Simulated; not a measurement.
A set of 12 reactions (substitution), with CCSD(T)/CBS values in kJ/mol:

| reaction | ΔE |
| --- | --- |
| `N=C([SiH3])[SiH2]N` + HCl → `N=C([SiH3])Cl` + `N[SiH3]` | 18.3 |
| `N=C(O)C[SiH2]Cl` + CH₃NH₂ → `CNC(=N)O` + `C[SiH2]Cl` | -19.3 |
| `C[Se]CC=S` + `N[SiH3]` → `[SiH3]NC=S` + `C[Se]C` | -25.6 |
| `C=CC(F)F` + `CNC` → `C=CN(C)C` + `FCF` | 2.7 |
| `COB(C)OC` + `C/N=C/[SeH]` → `C/N=C\[Se]C` + `COB(C)O` | -64.8 |
| `CC[SiH2]SC` + H₂Te → `CC[TeH]` + `CS[SiH3]` | 30.2 |
| `CB1C=C(F)[SiH2]1` + `[OH][Ga]([Cl])[Cl]` → `C[O][Ga]([Cl])[Cl]` + `FC1=CB[SiH2]1` | 109.2 |
| `FC(F)OC(F)(F)F` + `O[SiH3]` → `FC(F)O[SiH3]` + `OC(F)(F)F` | -31.8 |
| `[F][GeH2][CH2][SiH3]` + `[OH][SbH2]` → `[SiH3]C[O][SbH2]` + `[F][GeH3]` | 119.8 |
| `B[SiH2][SiH2]CF` + `[SiH3][SeH]` → `FC[Se][SiH3]` + `B[SiH2][SiH3]` | 31.7 |
| `C=CCOC=O` + `NC(F)[SiH3]` → `O=CNC(F)[SiH3]` + `C=CCO` | 9.1 |
| `FC([SiH3])[SiH2][SiH3]` + `SS` → `FC([SiH3])SS` + `[SiH3][SiH3]` | 8.5 |

Computed with an electronic-structure code on PBE0-D4/def2-TZVP structures; ΔE is electronic, products minus reactants. CBS: MP2 limit from def2 TZ/QZ plus the TZ coupled-cluster correction, frozen cores. This one scheme is used for every species. Double bonds are as drawn, so ΔE can hold a change between cis and trans. Functionals use def2-TZVPP. B3LYP here is the variant with VWN-RPA as its local correlation; programs differ in this. def2 core potentials past Kr. For Ga, Ge, Sb, Se, Te outer-core shells are correlated without core-valence functions, which leaves a few kJ/mol of doubt a bond. Scalar relativity is left out up to krypton. Each species was taken in one conformer, which may not be the lowest. Close contacts that the SMILES don't draw, and that count in the energies: F···B 1.84 Å in `B[SiH2][SiH2]CF`.

Q: Give the mean, mean absolute and largest difference (level minus CCSD(T)/CBS, kJ/mol) for: PBE0-D4, ωB97X-V, ωB97M-V, B2PLYP, r2SCAN, B3LYP, SCS-MP2/def2-TZVPP, CCSD/def2-TZVPP, CCSD(T)/def2-TZVPP, MP2/def2-QZVPP, SCS-MP2/def2-QZVPP, HF/CBS(def2), MP2/CBS(def2), CCSD/CBS(def2). (Estimate.)

A: the program gave:
| level | mean | mean absolute | largest |
| --- | --- | --- | --- |
| PBE0-D4 | -2.7 | 5.2 | -11.6 |
| ωB97X-V | -1.7 | 5.2 | -12.9 |
| ωB97M-V | 0.2 | 4.1 | 9.3 |
| B2PLYP | -3.6 | 4.8 | -11.8 |
| r2SCAN | -3.6 | 5.6 | -13.8 |
| B3LYP | -5.2 | 7.1 | -17.8 |
| SCS-MP2/def2-TZVPP | -2.2 | 2.6 | -7.2 |
| CCSD/def2-TZVPP | 0.3 | 2.9 | 6.6 |
| CCSD(T)/def2-TZVPP | 0.0 | 1.6 | 3.6 |
| MP2/def2-QZVPP | -1.4 | 3.6 | -8.1 |
| SCS-MP2/def2-QZVPP | -2.1 | 2.2 | -6.7 |
| HF/CBS(def2) | -4.5 | 11.5 | -27.9 |
| MP2/CBS(def2) | -1.4 | 4.2 | -9.4 |
| CCSD/CBS(def2) | 0.3 | 1.7 | 3.7 |

The largest T1 diagnostic in the set is 0.017, for `[SiH3]NC=S` (customary mark 0.02).

CCSD(T)/CBS is a level of theory with its own doubt, and the functionals carry their triple-zeta basis error, so these figures describe this set and don't rank the functionals.

Wall-clock times of runs on species here (2 to 15 atoms): PBE0-D4/def2-TZVPP single point (47 runs), 0.2 to 8.6 s each on 2 to 4 threads, plus one NVIDIA H100 GPU for 4 of the runs; B97M-V/def2-TZVPP single point (31 runs), 0.7 to 17 s each on 2 to 4 threads; wB97M-V/def2-TZVPP single point (47 runs), 0.8 to 28 s each on 2 to 4 threads, plus one NVIDIA H100 GPU for 4 of the runs; MP2/def2-QZVPP single point (42 runs), 3.9 to 51 s each on 2 to 4 threads, plus one NVIDIA H100 GPU for 5 of the runs; PBE0-D4/def2-TZVP relaxation (47 runs), 0.65 s to 2.2 min each on 2 to 4 threads, plus one NVIDIA H100 GPU for 5 of the runs; PBE0-D4/def2-TZVP vibrational analysis (31 runs), 1.5 s to 4.1 min each on 2 to 4 threads. They ran on various AMD EPYC, Arm Neoverse and Intel Xeon processors (where recorded). Some hosts and some GPUs were shared with other jobs. The program was a development build.
